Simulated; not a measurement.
Species: Ge+. Configuration: [Ar] 3d10 4s1.5 4p1 5s0.5 (fractional occupations, a model configuration).

Calculated with a radial shooting solver on a logarithmic mesh with Libxc functionals: Dirac Kohn-Sham, BLYP, spin-unpolarised, spherical densities, finite nucleus; open shells are shared between the two j in proportion to 2j + 1; Fermi nuclear charge, rms radius 4.0742 fm.

Energy parts (eV):
| part | energy |
|---|---|
| total | -57110.174 |
| kinetic | 58323.059 |
| electron-nucleus | -137446.706 |
| Hartree | 24180.893 |
| exchange-correlation | -2167.420 |

Orbitals (lengths in bohr, moments of r in powers of bohr; r(90%) holds 90 % of the orbital's charge):
orbital      occ.  eigenvalue (eV)   <1/r>     <r^2>  r(90%)
1s1/2           2        -10973.06   32.38  0.002973  0.0840
2s1/2           2        -1383.747   7.149   0.05198   0.325
2p1/2           2        -1232.471   7.112   0.04033   0.297
2p3/2           4        -1200.568   6.918   0.04183   0.302
3s1/2           2        -180.4213   2.292    0.4497   0.934
3p1/2           2        -130.5648   2.166    0.4821   0.984
3p3/2           4        -126.2774   2.119    0.4984    1.00
3d3/2           4         -41.7964   1.792    0.6819    1.24
3d5/2           6         -41.2084   1.780    0.6918    1.25
4s1/2         1.5         -22.2073  0.6624     4.499    2.95
4p1/2    0.333333         -13.3643  0.5340     6.860    3.70
4p3/2    0.666667         -13.0899  0.5251     7.067    3.76
5s1/2         0.5          -5.6199  0.2443     31.73    7.67

The highest occupied level is 5s1/2 at -5.620 eV. The density falls to 0.001 e/bohr^3 at r = 4.18 bohr. The electron density at the nucleus is 3.173e+04 e/bohr^3.

Run time: the calculation behind this needed 0.16 s (wall time) on one thread (processor not recorded).
